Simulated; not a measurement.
System: sum formula H8Si3O2, net charge 0, singlet state. SMILES: [SiH3]O[SiH2]O[SiH3]

Atoms: Si1, O2, Si3, O4, Si5, H6, H7, H8, H9, H10, H11, H12, H13. Bonds: Si1-O2, Si1-H6, Si1-H7, Si1-H8, O2-Si3, Si3-O4, Si3-H9, Si3-H10, O4-Si5, Si5-H11, Si5-H12, Si5-H13.

Optimised bond lengths (Å) and angles (degrees) at several levels: HF/def2-TZVP with the program; SVWN5/def2-TZVP with the program; PBE/def2-TZVP with the program; r2SCAN/def2-TZVP with the program; B3LYP-D3(BJ)/def2-TZVP with the program; PBE0/def2-TZVP with the program; wB97X-V/def2-TZVP with the program.

```tsv
coordinate	HF/def2-TZVP	SVWN5/def2-TZVP	PBE/def2-TZVP	r2SCAN/def2-TZVP	B3LYP-D3(BJ)/def2-TZVP	PBE0/def2-TZVP	wB97X-V/def2-TZVP
Si1-O2	1.614	1.640	1.656	1.639	1.640	1.637	1.641
Si1-H6	1.474	1.496	1.494	1.483	1.480	1.485	1.484
Si1-H7	1.475	1.497	1.496	1.486	1.482	1.487	1.485
Si1-H8	1.473	1.492	1.492	1.481	1.478	1.483	1.481
O2-Si3	1.606	1.628	1.645	1.629	1.631	1.626	1.631
Si3-O4	1.606	1.628	1.645	1.629	1.631	1.626	1.631
Si3-H9	1.470	1.491	1.491	1.480	1.475	1.481	1.479
O4-Si5	1.614	1.640	1.656	1.639	1.640	1.637	1.641
O2-Si1-H6	109.8	109.6	109.7	109.8	109.8	109.7	109.8
O2-Si1-H7	110.1	110.2	110.4	110.2	110.2	110.2	110.1
O2-Si1-H8	109.3	107.9	108.1	108.5	108.3	108.5	108.3
H6-Si1-H7	109.1	109.3	109.3	109.3	109.2	109.3	109.2
H6-Si1-H8	109.3	110.0	109.6	109.5	109.7	109.5	109.7
```
